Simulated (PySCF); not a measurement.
Spin states and ions at one geometry of [CmO2]−

PySCF 2.14.0, UKS PBE0, Cm Stuttgart RSC 1997 with ECP60, O def2-SVP; non-relativistic Hamiltonian with scalar-relativistic core potentials where named; density fitting; no spin-orbit coupling; singlets restricted, open shells unrestricted. The geometry is relaxed for charge -1, octet, vacuum:

```xyz
3

Cm    0.0000    0.0000    0.0000
O     0.0000    0.0000    1.8667
O     0.0000    0.0000   -1.8667
```

Energies count from the relaxed state; an electron taken off or put on is at rest in vacuum. Charges and spins are Mulliken's.

```json
{"state": "charge -1, octet, vacuum", "energy (eV)": "0.00", "spin squared": "15.91", "charge on Cm1 (e)": "-0.05", "spin on Cm1 (e)": "7.33", "dipole about the centre of mass (D)": "0.00"}
{"state": "charge -1, multiplicity 10, vacuum", "energy (eV)": "2.82", "spin squared": "24.76", "charge on Cm1 (e)": "-0.06", "spin on Cm1 (e)": "8.01", "dipole about the centre of mass (D)": "0.00"}
{"state": "charge 0, septet, vacuum", "energy (eV)": "1.04", "spin squared": "12.15", "charge on Cm1 (e)": "0.87", "spin on Cm1 (e)": "6.26", "dipole about the centre of mass (D)": "0.00"}
{"state": "charge 0, nonet, vacuum", "energy (eV)": "3.73", "spin squared": "20.01", "charge on Cm1 (e)": "0.66", "spin on Cm1 (e)": "7.58", "dipole about the centre of mass (D)": "0.00"}
```

Task: What does the state charge -1, sextet, vacuum give?

Result: energy (eV) 2.22, spin squared 9.84, charge on Cm1 (e) -0.06, spin on Cm1 (e) 5.17, dipole about the centre of mass (D) 0.00.

With an electron taken off (septet, the lower of the two states computed) the charges change, summed by element, by Cm +0.91 e, O +0.09 e. The vertical ionisation energy is 1.04 eV, against −ε(HOMO) = -0.39 eV over both spins of the relaxed state. The level lies 1.4 eV too high, as is usual for semilocal functionals and global hybrids, which keep a self-interaction error.

Open shells may have lower solutions than those found. Spin squared well over S(S+1) tells of spin contamination.

Cost: 6 timed runs behind this (inputs of 3 atoms) needed 1.7 to 14 s of wall time each (median 6.1 s), on 4 threads of AMD EPYC 7R43 (Zen 3). The hosts were shared, so the times are rough.
